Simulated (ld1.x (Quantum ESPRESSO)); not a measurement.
## Scattering properties, ultrasoft potential for U (Z = 92)

```
Element                 : U
Generator               : ld1.x (Quantum ESPRESSO) 7.5
Type                    : ultrasoft
Functional              : LDA (PZ)
Relativity              : fully relativistic
Frozen core             : [Xe] 4f14 5d10
Valence charge          : 14
Reference configuration : 5f3 6s2 6p6 6d1 7s2 7p0
Partial waves           : 6s (bound): rcut 2.10, rcutus 2.90 bohr; 7s (bound): rcut 2.10, rcutus 2.90 bohr; 6p (bound): rcut 2.35, rcutus 2.45 bohr; 7p (bound, empty): rcut 2.35, rcutus 2.45 bohr; 6d (bound): rcut 2.65, rcutus 2.80 bohr; 6d channel at 0.35 Ry: rcut 2.65, rcutus 2.80 bohr; 5f (bound): rcut 1.70, rcutus 2.25 bohr; 5f channel at 0.85 Ry: rcut 1.70, rcutus 2.25 bohr
Local potential         : all-electron potential smoothed inside 2.65 bohr (lloc = -2)
Core correction         : none
Augmentation charge     : PSQ, radius 1.80 bohr
```

Open shells are filled in proportion to 2j + 1 (rel_dist='average').

The phase is arctan(r·u′/u) with u = r·R(r), unwrapped; energies in Ry, scanned from -6 to 5 Ry. A pole is an energy at which the radial function vanishes at the test radius. The pseudo phase is shifted by a multiple of π to meet the all-electron one at the reference energy, and phase errors are pseudo minus all-electron; the curves can meet again beyond the range given. Levels narrower than the energy grid can be missing from the lists of poles.

Question: For each channel, where are the poles, and over which energies does the pseudopotential scatter like the atom?

Answer:

```tsv
channel	radius (bohr)	reference energy (Ry)	poles, all-electron	poles, pseudo	unbroken range about the reference energy with phases within 0.05 rad	phase error 1 Ry above the reference energy (rad)
s	3.15	-0.32	-3.47, 2.09	-3.47, 2.16	below 4.1	+0.004
p1/2	3.15	-0.12	-2.11, 3.10	-2.11, 3.01	below 4.6	-0.004
p3/2	3.15	-0.08	-1.32, 3.98	-1.32, 3.85	the whole range	-0.002
d3/2	3.15	-0.21	0.65	0.65	below 2.8	-0.000
d5/2	3.15	-0.17	0.78	0.78	below 2.8	-0.000
f5/2	3.15	-0.28	-0.19, 3.57	-0.19, 3.61	the whole range	+0.000
f7/2	3.15	-0.22	-0.12, 3.63	-0.12, 3.67	the whole range	+0.000
```

An occupied level of the Bessel-basis test differs from the generator's by 0.04 Ry, so cutoffs and ghosts were not judged.

Phases in the s channel:

```csv
E (Ry),all-electron,pseudo
-6.00,1.427,1.427
-5.74,1.423,1.423
-5.48,1.418,1.418
-5.22,1.413,1.413
-4.96,1.406,1.407
-4.70,1.399,1.399
-4.44,1.389,1.390
-4.18,1.376,1.377
-3.92,1.352,1.353
-3.66,1.244,1.245
-3.40,-1.665,-1.665
-3.14,-1.737,-1.737
-2.88,-1.763,-1.763
-2.62,-1.784,-1.783
-2.36,-1.804,-1.803
-2.10,-1.827,-1.826
-1.84,-1.855,-1.854
-1.58,-1.890,-1.890
-1.32,-1.939,-1.938
-1.06,-2.010,-2.009
-0.80,-2.123,-2.123
-0.54,-2.330,-2.329
-0.28,-2.755,-2.755
-0.02,-3.478,-3.476
0.24,-4.041,-4.039
0.50,-4.317,-4.314
0.76,-4.461,-4.458
1.02,-4.548,-4.544
1.28,-4.606,-4.601
1.54,-4.648,-4.643
1.80,-4.682,-4.676
2.06,-4.710,-4.703
2.32,-4.734,-4.726
2.58,-4.757,-4.747
2.84,-4.779,-4.767
3.10,-4.801,-4.786
3.36,-4.825,-4.806
3.62,-4.853,-4.827
3.88,-4.885,-4.850
4.14,-4.926,-4.878
4.40,-4.983,-4.911
4.66,-5.069,-4.954
4.92,-5.218,-5.014
```

The run behind this took 3.9 s (wall time) on one thread (processor not recorded).
